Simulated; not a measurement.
```yaml
crystal:
  periodic: [false, false, false]
  atoms:
    - {symbol: Cu, position_ang: [0.100529, -0.572649, -1.282509]}
    - {symbol: N, position_ang: [0.592548, -0.476392, -3.402753]}
    - {symbol: C, position_ang: [1.428534, 0.180921, -3.889618]}
    - {symbol: C, position_ang: [2.487720, 1.033339, -4.394593]}
    - {symbol: Cu, position_ang: [-0.090096, -0.373738, 1.351529]}
    - {symbol: N, position_ang: [-0.578614, 0.047577, 3.432845]}
    - {symbol: C, position_ang: [-1.401420, 0.786559, 3.813504]}
    - {symbol: C, position_ang: [-2.443433, 1.725546, 4.182300]}
    - {symbol: O, position_ang: [-1.134471, 1.023825, -1.346806]}
    - {symbol: C, position_ang: [-1.742191, 1.354762, -0.293541]}
    - {symbol: C, position_ang: [-2.789861, 2.490872, -0.477717]}
    - {symbol: F, position_ang: [-3.384248, 2.812469, 0.690825]}
    - {symbol: F, position_ang: [-2.187922, 3.595048, -0.959097]}
    - {symbol: F, position_ang: [-3.743890, 2.107747, -1.343171]}
    - {symbol: O, position_ang: [-1.616287, 0.900452, 0.875065]}
    - {symbol: O, position_ang: [1.661858, 0.716624, -0.997778]}
    - {symbol: C, position_ang: [1.802347, 1.334965, 0.091045]}
    - {symbol: C, position_ang: [2.891640, 2.446509, 0.111378]}
    - {symbol: F, position_ang: [3.875425, 2.111659, 0.964843]}
    - {symbol: F, position_ang: [2.354072, 3.614225, 0.508728]}
    - {symbol: F, position_ang: [3.437059, 2.629240, -1.109974]}
    - {symbol: O, position_ang: [1.188369, 1.179762, 1.180715]}
    - {symbol: O, position_ang: [-1.480338, -1.791630, -1.115678]}
    - {symbol: C, position_ang: [-1.817395, -2.220059, 0.021143]}
    - {symbol: C, position_ang: [-2.989444, -3.244621, 0.044052]}
    - {symbol: F, position_ang: [-3.195193, -3.788484, -1.162286]}
    - {symbol: F, position_ang: [-2.741261, -4.228344, 0.924803]}
    - {symbol: F, position_ang: [-4.117095, -2.603365, 0.424530]}
    - {symbol: O, position_ang: [-1.365962, -1.911487, 1.158529]}
    - {symbol: O, position_ang: [1.332961, -2.099475, -0.860114]}
    - {symbol: C, position_ang: [1.770899, -2.256129, 0.313028]}
    - {symbol: C, position_ang: [2.838001, -3.381082, 0.456394]}
    - {symbol: F, position_ang: [3.414846, -3.366055, 1.664928]}
    - {symbol: F, position_ang: [3.795935, -3.231845, -0.478490]}
    - {symbol: F, position_ang: [2.246001, -4.578996, 0.275549]}
    - {symbol: O, position_ang: [1.454024, -1.650173, 1.372164]}
    - {symbol: H, position_ang: [2.091263, 1.759269, -5.131323]}
    - {symbol: H, position_ang: [2.916871, 1.583977, -3.532103]}
    - {symbol: H, position_ang: [3.283394, 0.429015, -4.872743]}
    - {symbol: H, position_ang: [-3.250190, 1.215638, 4.744494]}
    - {symbol: H, position_ang: [-2.032214, 2.546362, 4.802046]}
    - {symbol: H, position_ang: [-2.862754, 2.148161, 3.245900]}
basis:
  gaussian: {orbitals: cc-pVDZ, fitting: {mean_field: def2-universal-jkfit}, final_grid: {core_spheres: 20, valence_spheres: 16, degree: 47}}
magnetization: {spin_polarized: false, initial_magnetization: 2}
hamiltonian: {xc: {name: BLYP}}
scf: {lower_state_search: off}
output: {forces: true}
```

```sh
$ dft run in.yaml --threads 2 --pin off --events-out ev --progress --plain --max-ram 32768MiB --backend cuda --devices 0, --max-vram 18GiB
```

Output, abridged:

```
Functional definition: BLYP
3230 factors; integrals over basis functions are off by at most 2.5e-1 eV
mean field evaluation 1: about -153747.3770 eV, gradient 1.5e2 eV
mean field evaluation 2: about -153747.3571 eV, gradient 1.5e2 eV
mean field evaluation 4: about -153763.4517 eV, gradient 1.6e2 eV
mean field evaluation 8: about -153788.4030 eV, gradient 3.7e0 eV
mean field evaluation 16: about -153788.4295 eV, gradient 2.8e-2 eV
mean field evaluation 32: about -153788.4296 eV, gradient 8.3e-7 eV
mean field -153788.42955036 eV, -5651.6205444343 hartree, gradient 8.4e-7 eV, S^2 2.000000; 0 other end points of the search recorded, 0 dependent functions left out
reference -153788.43025100 eV, -5651.6205701824 hartree; 162, 160 occupied and 430, 432 virtual orbitals, 3230 factors
Total energy: -153788.43025100 eV, -5651.6205701824 hartree
Atom 0 force    -0.006384    -0.016438    -0.073935 eV/Å
Atom 1 force    -0.217454    -0.202068    -0.073708 eV/Å
Atom 2 force    -0.010293    -0.022371    -0.086240 eV/Å
Atom 3 force     0.265022     0.214330    -0.108737 eV/Å
Atom 4 force     0.005005    -0.005024     0.073798 eV/Å
Atom 5 force     0.213839    -0.192997     0.103918 eV/Å
Atom 6 force     0.009995    -0.009139     0.089040 eV/Å
Atom 7 force    -0.260941     0.233416     0.074445 eV/Å
Atom 8 force     0.260257    -0.134403    -0.622183 eV/Å
Atom 9 force    -0.323538     0.328590    -0.012887 eV/Å
Atom 10 force     0.355782    -0.396063     0.091230 eV/Å
Atom 11 force    -0.341842     0.205738     0.587294 eV/Å
Atom 12 force     0.287962     0.621439    -0.259870 eV/Å
Atom 13 force    -0.540522    -0.173118    -0.466198 eV/Å
Atom 14 force    -0.027372    -0.155057     0.586448 eV/Å
Atom 15 force     0.018192    -0.239340    -0.562919 eV/Å
Atom 16 force     0.343221     0.307506    -0.021767 eV/Å
Atom 17 force    -0.382678    -0.380498    -0.036333 eV/Å
Atom 18 force     0.557208    -0.151577     0.454969 eV/Å
Atom 19 force    -0.251332     0.655622     0.211835 eV/Å
Atom 20 force     0.319444     0.134090    -0.622180 eV/Å
Atom 21 force    -0.265760    -0.027723     0.629020 eV/Å
Atom 22 force     0.116985     0.147686    -0.661261 eV/Å
Atom 23 force    -0.343993    -0.315433    -0.015447 eV/Å
Atom 24 force     0.438377     0.313878    -0.034658 eV/Å
Atom 25 force    -0.148944    -0.316580    -0.632160 eV/Å
Atom 26 force     0.091289    -0.548356     0.464711 eV/Å
Atom 27 force    -0.631131     0.318123     0.201951 eV/Å
Atom 28 force     0.193074     0.085037     0.655661 eV/Å
Atom 29 force    -0.179237     0.010748    -0.667646 eV/Å
Atom 30 force     0.304675    -0.348498     0.072974 eV/Å
Atom 31 force    -0.342668     0.418125    -0.020214 eV/Å
Atom 32 force     0.335167    -0.031551     0.637493 eV/Å
Atom 33 force     0.541013     0.042427    -0.491977 eV/Å
Atom 34 force    -0.286827    -0.662316    -0.090300 eV/Å
Atom 35 force    -0.096265     0.258967     0.628250 eV/Å
Atom 36 force     0.002614     0.000638    -0.005663 eV/Å
Atom 37 force     0.016487     0.011081    -0.034270 eV/Å
Atom 38 force     0.002765     0.001078    -0.006295 eV/Å
Atom 39 force    -0.002734     0.002001     0.006067 eV/Å
Atom 40 force    -0.002633     0.001567     0.005584 eV/Å
Atom 41 force    -0.015824     0.016462     0.032158 eV/Å
Dipole moment:     0.025655     1.001042    -0.076867 e Å
Checks for a lower state left out: stability, starts, cluster_reference, orbital_swaps, neighbouring_geometries, increment
```

Run time 13 s (2 threads of AMD EPYC 7R13 on a shared host and a share (18 GiB) of an NVIDIA H100 80GB HBM3), peak host memory 1.2 GiB.

With spin_polarized false and unpaired electrons the run is restricted open-shell.
